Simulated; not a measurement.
The numbers below are computed, except where a source is named.
Ionisation ladder of hafnium, from Hf44+ to Hf65+. Each ion is in the ground configuration listed by NIST, and IE = E(next ion) - E(this ion). Level of theory: scalar-relativistic Kohn-Sham, exchange-only LDA, spin-polarised, spherical densities, point nucleus; open shells are filled with parallel spins first (spin-orbit coupling, left out, can overturn this in heavy ions) (a radial shooting solver on a logarithmic mesh with Libxc functionals).

| species | configuration | E (hartree) | IE, Delta-SCF (eV) | <r> HOMO (bohr) | IE, NIST (eV) | kind | error (eV) |
|---|---|---|---|---|---|---|---|
| Hf44+ | [Ar] 3d10 | -13748.7941 | 3761.3 | 0.183 | 3741 | theory | +20.3 |
| Hf45+ | [Ar] 3d9 | -13610.5702 | 3883.0 | 0.182 | 3858 | theory | +25.0 |
| Hf46+ | [Ar] 3d8 | -13467.8714 | 4005.8 | 0.180 | 3984 | theory | +21.8 |
| Hf47+ | [Ar] 3d7 | -13320.6592 | 4129.6 | 0.179 | 4118 | theory | +11.6 |
| Hf48+ | [Ar] 3d6 | -13168.9001 | 4254.0 | 0.177 | 4246 | theory | +8.0 |
| Hf49+ | [Ar] 3d5 | -13012.5682 | 4415.4 | 0.176 | 4372 | theory | +43.4 |
| Hf50+ | [Ar] 3d4 | -12850.3061 | 4545.2 | 0.174 | 4573 | theory | -27.8 |
| Hf51+ | [Ar] 3d3 | -12683.2724 | 4676.1 | 0.173 | 4703 | theory | -26.9 |
| Hf52+ | [Ar] 3d2 | -12511.4297 | 4807.8 | 0.172 | 4846 | theory | -38.2 |
| Hf53+ | [Ar] 3d1 | -12334.7462 | 4940.2 | 0.170 | 4980 | theory | -39.8 |
| Hf54+ | [Ar] | -12153.1976 | 5441.6 | 0.191 | 5350 | theory | +91.6 |
| Hf55+ | [Ne] 3s2 3p5 | -11953.2216 | 5558.2 | 0.190 | 5468 | theory | +90.2 |
| Hf56+ | [Ne] 3s2 3p4 | -11748.9621 | 5673.0 | 0.190 | 5595 | theory | +78.0 |
| Hf57+ | [Ne] 3s2 3p3 | -11540.4825 | 5823.8 | 0.188 | 5713 | theory | +110.8 |
| Hf58+ | [Ne] 3s2 3p2 | -11326.4620 | 5943.2 | 0.188 | 6149 | theory | -205.8 |
| Hf59+ | [Ne] 3s2 3p1 | -11108.0516 | 6061.0 | 0.187 | 6284 | theory | -223.0 |
| Hf60+ | [Ne] 3s2 | -10885.3154 | 6559.6 | 0.190 | 6545 | theory | +14.6 |
| Hf61+ | [Ne] 3s1 | -10644.2554 | 6688.6 | 0.189 | 6674 | theory | +14.6 |
| Hf62+ | [Ne] | -10398.4545 | 15043.4 | 0.0703 | 14678 | theory | +365.4 |
| Hf63+ | [He] 2s2 2p5 | -9845.6212 | 15361.7 | 0.0699 | 14999 | theory | +362.7 |
| Hf64+ | [He] 2s2 2p4 | -9281.0903 | 15673.8 | 0.0695 | 15351 | theory | +322.8 |
| Hf65+ | [He] 2s2 2p3 | -8705.0895 | 16099.3 | 0.0689 | 15680 | theory | +419.3 |

Reference values: NIST Atomic Spectra Database (exp. = measured, semi-emp. = semi-empirical, theory = theoretical value adopted there). The ionisation energy per charge of the ion left behind rises most, in proportion, at Hf62+ ([Ne]), from 107.88 to 238.78 eV. Open shells are spherical and high-spin; term and fine-structure splittings are not resolved. Spin-orbit splitting is averaged out at the scalar-relativistic level.

Time and hardware: 23 timed runs behind this took 0.06 to 0.15 s of wall time each (median 0.12 s), on one thread (processor not recorded).
